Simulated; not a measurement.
A nudged elastic band was laid between two geometries of CH₇N₃Si (12 atoms, charge 0, multiplicity 1).

Computed with RKS PBE0-D4/def2-SVP.

| Item | Value |
| --- | --- |
| movable images | 5 |
| climbing image | yes |
| spring | 5.0 eV/Å² |
| optimiser | quadratic models (default) |
| start path | IDPP |
| force threshold | 0.05 eV/Å |
| iteration limit | 60 |
| end points | relaxed |

Initial state:

```xyz
12
Properties=species:S:1:pos:R:3
N -1.967 1.616 -0.573
C -1.085 0.590 -0.617
N -0.464 0.147 0.400
Si 0.677 -1.160 0.344
N 2.282 -0.773 0.860
H -2.467 1.918 -1.395
H -2.174 2.044 0.320
H -0.967 0.185 -1.648
H 0.780 -1.667 -1.071
H 0.199 -2.238 1.259
H 2.435 -0.596 1.848
H 2.828 -0.121 0.306
```

Final state:

```xyz
12
Properties=species:S:1:pos:R:3
N -2.142 1.476 -0.206
C -1.309 0.412 -0.144
N -0.069 0.464 -0.423
Si 1.000 -0.902 -0.331
N 2.323 -0.741 0.772
H -3.127 1.388 -0.009
H -1.775 2.365 -0.520
H -1.838 -0.513 0.182
H 1.607 -1.112 -1.678
H 0.217 -2.115 0.096
H 2.124 -0.685 1.765
H 3.066 -0.093 0.533
```

(1) What changes between the two ends?

(2) Give the energies along the band, and the barrier.

(3) What is the geometry of the highest image?

(4) What are the harmonic wavenumbers there?

The band took 5 iterations and about 2.6 core-minutes.

Answers

(1) No bond is made or broken. The dihedral C2–N3–Si4–H10 goes from -121 to 1°. The two ends are copies of one structure, up to a mirror image or an exchange of like atoms.

(2) The run converged. The highest image is number 3 of 0 to 6, 0.074 eV above the ends, which have the same energy within 2 meV. A vibrational analysis at the climbing image gives one clearly imaginary mode, 106i cm⁻¹: a first-order saddle point.

| image | path coordinate (Å) | energy (eV) | dihedral C2–N3–Si4–H10 (°) |
| --- | --- | --- | --- |
| 0 | 0.00 | 0.000 | -121 |
| 1 | 0.63 | 0.020 | -102 |
| 2 | 1.26 | 0.056 | -82 |
| 3 | 1.89 | 0.074 | -60 |
| 4 | 2.52 | 0.056 | -39 |
| 5 | 3.15 | 0.019 | -19 |
| 6 | 3.78 | 0.000 | 1 |

(3) 
```xyz
12
Properties=species:S:1:pos:R:3
N -2.036 1.590 -0.535
C -1.258 0.482 -0.579
N -0.171 0.360 0.068
Si 0.895 -1.010 0.079
N 2.287 -0.819 1.087
H -2.894 1.653 -1.061
H -1.748 2.369 0.042
H -1.693 -0.292 -1.250
H 1.410 -1.271 -1.305
H 0.170 -2.221 0.587
H 2.139 -0.770 2.090
H 2.977 -0.127 0.812
```

(4) 106i, 119, 144, 174, 208, 284, 449, 498, 550, 639, 772, 779, 860, 918, 924, 932, 1028, 1118, 1304, 1418, 1553, 1591, 1802, 2192, 2197, 2990, 3596, 3626, 3691, 3775 cm⁻¹.

Time of the run: 80 s on 2 threads of Arm Neoverse V1, with other jobs on the host, peak memory 0.24 GiB.
